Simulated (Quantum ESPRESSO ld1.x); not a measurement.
ld1.x (Quantum ESPRESSO 7.5) input

```
 &input
    atom='Md',
    iswitch=1,
    rel=2,
    dft='PBESOL',
    config='[Hg] 5f3 6p0 7s0',
    rel_dist='energy',
    verbosity='high',
    lsmall=.true.,
    prefix='ld1',
    max_out_wfc=37,
    file_charge='ld1.rho',
 /
```

Command: `OMP_NUM_THREADS=1 ld1.x < ld1.in > ld1.out`

Output (excerpt):

```
     Program LD1 v.7.5 starts

     --------------------------- All-electron run ----------------------------

     dirac relativistic calculation

     atomic number is101.00
     dft =PBESOL   lsd =0 sic =0 latt =0  beta=0.20 tr2=1.0E-14
     Exchange-correlation= PBESOL
                           (   1   4  10   8   0   0   0)
     mesh =2153 r(mesh) =  99.57185 a.u. xmin = -8.00 dx = 0.00800
     1 Ry =  13.60569312 eV, c = 137.03599908

     n l j   nl                  e(Ry)          e(Ha)          e(eV)
     Spin orbit split results
     1 0 0.5 1S 1( 2.00)  -10774.075675249   -5387.037837624-146588.7673213
     2 0 0.5 2S 1( 2.00)   -2110.444410027   -1055.222205013 -28714.0589960
     2 1 0.5 2P 1( 2.00)   -2040.529344054   -1020.264672027 -27762.8160637
     2 1 1.5 2P 1( 4.00)   -1587.289861930    -793.644930965 -21596.1787587
     3 0 0.5 3S 1( 2.00)    -569.272577814    -284.636288907  -7745.3479971
     3 1 0.5 3P 1( 2.00)    -537.776800956    -268.888400478  -7316.8261225
     3 1 1.5 3P 1( 4.00)    -430.764420583    -215.382210292  -5860.8485148
     4 0 0.5 4S 1( 2.00)    -173.224377948     -86.612188974  -2356.8377278
     4 1 0.5 4P 1( 2.00)    -158.720054241     -79.360027120  -2159.4963505
     4 1 1.5 4P 1( 4.00)    -129.425984607     -64.712992303  -1760.9302287
     3 2 1.5 3D 1( 4.00)    -383.345008096    -191.672504048  -5215.6745404
     3 2 2.5 3D 1( 6.00)    -362.994456629    -181.497228315  -4938.7911822
     5 0 0.5 5S 1( 2.00)     -61.010161724     -30.505080862   -830.0855378
     5 1 0.5 5P 1( 2.00)     -54.933816714     -27.466908357   -747.4126523
     5 1 1.5 5P 1( 4.00)     -46.901201924     -23.450600962   -638.1233605
     4 2 1.5 4D 1( 4.00)    -107.152235310     -53.576117655  -1457.8804311
     4 2 2.5 4D 1( 6.00)    -101.984017857     -50.992008929  -1387.5632504
     6 0 0.5 6S 1( 2.00)     -28.184161291     -14.092080646   -383.4650495
     5 2 1.5 5D 1( 4.00)     -37.964989951     -18.982494976   -516.5400027
     5 2 2.5 5D 1( 6.00)     -36.689235927     -18.344617964   -499.1824849
     4 3 2.5 4F 1( 6.00)     -72.679149221     -36.339574610   -988.8502007
     4 3 3.5 4F 1( 8.00)     -71.227567131     -35.613783566   -969.1004203
     5 3 2.5 5F 1( 3.00)     -26.113354360     -13.056677180   -355.2902858
     5 3 3.5 5F 1( 0.00)     -25.833544479     -12.916772240   -351.4832785
     6 1 0.5 6P 1( 0.00)     -25.746260726     -12.873130363   -350.2957225
     6 1 1.5 6P 1( 0.00)     -23.210997609     -11.605498804   -315.8017105
     7 0 0.5 7S 1( 0.00)     -16.478025086      -8.239012543   -224.1949526
     Averaged results
     1 0     1S 1( 2.00)  -10774.075675249   -5387.037837624-146588.7673213
     2 0     2S 1( 2.00)   -2110.444410027   -1055.222205013 -28714.0589960
     2 1     2P 1( 6.00)   -1738.369689305    -869.184844652 -23651.7245270
     3 0     3S 1( 2.00)    -569.272577814    -284.636288907  -7745.3479971
     3 1     3P 1( 6.00)    -466.435214041    -233.217607020  -6346.1743840
     4 0     4S 1( 2.00)    -173.224377948     -86.612188974  -2356.8377278
     4 1     4P 1( 6.00)    -139.190674485     -69.595337242  -1893.7856026
     3 2     3D 1(10.00)    -371.134677216    -185.567338608  -5049.5445255
     5 0     5S 1( 2.00)     -61.010161724     -30.505080862   -830.0855378
     5 1     5P 1( 6.00)     -49.578740187     -24.789370094   -674.5531244
     4 2     4D 1(10.00)    -104.051304839     -52.025652419  -1415.6901227
     6 0     6S 1( 2.00)     -28.184161291     -14.092080646   -383.4650495
     5 2     5D 1(10.00)     -37.199537537     -18.599768768   -506.1254920
     4 3     4F 1(14.00)     -71.849673741     -35.924836871   -977.5646119
     5 3     5F 1( 3.00)     -25.953463000     -12.976731500   -353.1148531
     6 1     6P 1( 0.00)     -24.056085315     -12.028042657   -327.2997145
     7 0     7S 1( 0.00)     -16.478025086      -8.239012543   -224.1949526

     final scf error:  1.1E-15 reached in  37 iterations

     Etot =  -71495.241084 Ry,  -35747.620542 Ha, -972742.309949 eV

     Ekin =   93539.177849 Ry,   46769.588924 Ha, 1272665.348789 eV
     Encl = -187778.968008 Ry,  -93889.484004 Ha,-2554863.013674 eV
     Eh   =   23841.216271 Ry,   11920.608135 Ha,  324376.272256 eV
     Exc  =   -1096.667195 Ry,    -548.333598 Ha,  -14920.917320 eV

     normalization and overlap integrals

     s(1S/1S) =  1.000000  <r> =   0.0118  <r2> =    0.0002  r(max) =   0.0067
     LC norm =  0.84006743 + SC norm =  0.15993257 =  1.00000000
     s(2S/2S) =  1.000000  <r> =   0.0485  <r2> =    0.0029  r(max) =   0.0415
     LC norm =  0.96158022 + SC norm =  0.03841978 =  1.00000000
     s(2P/2P) =  1.000000  <r> =   0.0388  <r2> =    0.0019  r(max) =   0.0296
     LC norm =  0.96145934 + SC norm =  0.03854066 =  1.00000000
     s(2P/2P) =  1.000000  <r> =   0.0503  <r2> =    0.0031  r(max) =   0.0392
     LC norm =  0.96886160 + SC norm =  0.03113840 =  1.00000000
     s(3S/3S) =  1.000000  <r> =   0.1271  <r2> =    0.0187  r(max) =   0.1182
     LC norm =  0.98665184 + SC norm =  0.01334816 =  1.00000000
     s(3P/3P) =  1.000000  <r> =   0.1188  <r2> =    0.0166  r(max) =   0.1091
     LC norm =  0.98670092 + SC norm =  0.01329908 =  1.00000000
     s(3P/3P) =  1.000000  <r> =   0.1394  <r2> =    0.0226  r(max) =   0.1291
     LC norm =  0.98889197 + SC norm =  0.01110803 =  1.00000000
     s(4S/4S) =  1.000000  <r> =   0.2739  <r2> =    0.0849  r(max) =   0.2631
     LC norm =  0.99496540 + SC norm =  0.00503460 =  1.00000000
     s(4P/4P) =  1.000000  <r> =   0.2708  <r2> =    0.0837  r(max) =   0.2589
     LC norm =  0.99507435 + SC norm =  0.00492565 =  1.00000000
     s(4P/4P) =  1.000000  <r> =   0.3099  <r2> =    0.1091  r(max) =   0.2967
     LC norm =  0.99591781 + SC norm =  0.00408219 =  1.00000000
     s(3D/3D) =  1.000000  <r> =   0.1196  <r2> =    0.0168  r(max) =   0.0992
     LC norm =  0.98899432 + SC norm =  0.01100568 =  1.00000000
     s(3D/3D) =  1.000000  <r> =   0.1255  <r2> =    0.0183  r(max) =   0.1040
     LC norm =  0.98950280 + SC norm =  0.01049720 =  1.00000000
     s(5S/5S) =  1.000000  <r> =   0.5488  <r2> =    0.3365  r(max) =   0.5320
     LC norm =  0.99818610 + SC norm =  0.00181390 =  1.00000000
     s(5P/5P) =  1.000000  <r> =   0.5629  <r2> =    0.3554  r(max) =   0.5406
     LC norm =  0.99828681 + SC norm =  0.00171319 =  1.00000000
     s(5P/5P) =  1.000000  <r> =   0.6360  <r2> =    0.4528  r(max) =   0.6095
     LC norm =  0.99858304 + SC norm =  0.00141696 =  1.00000000
     s(4D/4D) =  1.000000  <r> =   0.3030  <r2> =    0.1057  r(max) =   0.2828
     LC norm =  0.99613342 + SC norm =  0.00386658 =  1.00000000
     s(4D/4D) =  1.000000  <r> =   0.3141  <r2> =    0.1133  r(max) =   0.2920
     LC norm =  0.99632408 + SC norm =  0.00367592 =  1.00000000
     s(6S/6S) =  1.000000  <r> =   1.0277  <r2> =    1.1699  r(max) =   1.0170
     LC norm =  0.99931206 + SC norm =  0.00068794 =  1.00000000
     s(5D/5D) =  1.000000  <r> =   0.6766  <r2> =    0.5161  r(max) =   0.6395
     LC norm =  0.99876785 + SC norm =  0.00123215 =  1.00000000
     s(5D/5D) =  1.000000  <r> =   0.6977  <r2> =    0.5482  r(max) =   0.6603
     LC norm =  0.99882718 + SC norm =  0.00117282 =  1.00000000
     s(4F/4F) =  1.000000  <r> =   0.2956  <r2> =    0.1014  r(max) =   0.2429
     LC norm =  0.99666253 + SC norm =  0.00333747 =  1.00000000
     s(4F/4F) =  1.000000  <r> =   0.3008  <r2> =    0.1048  r(max) =   0.2468
     LC norm =  0.99674102 + SC norm =  0.00325898 =  1.00000000
     s(5F/5F) =  1.000000  <r> =   0.7901  <r2> =    0.7109  r(max) =   0.7210
     LC norm =  0.99911581 + SC norm =  0.00088419 =  1.00000000
     s(5F/5F) =  1.000000  <r> =   0.8002  <r2> =    0.7287  r(max) =   0.7326
     LC norm =  0.99913420 + SC norm =  0.00086580 =  1.00000000
     s(6P/6P) =  1.000000  <r> =   1.0741  <r2> =    1.2802  r(max) =   1.0585
     LC norm =  0.99936094 + SC norm =  0.00063906 =  1.00000000
     s(6P/6P) =  1.000000  <r> =   1.1849  <r2> =    1.5570  r(max) =   1.1745
     LC norm =  0.99944467 + SC norm =  0.00055533 =  1.00000000
     s(7S/7S) =  1.000000  <r> =   1.6913  <r2> =    3.1655  r(max) =   1.7522
     LC norm =  0.99965119 + SC norm =  0.00034881 =  1.00000000

     LC charge = 82.04834416 + SC charge =  0.95165584 = 83.00000000

     ------------------------ End of All-electron run ------------------------
```

Run on one thread of a shared host, so times are rough (Intel(R) Xeon(R) Processor @ 2.60GHz): 0.86 s of CPU time, 2.3 s wall, 37 iterations on 2153 mesh points.
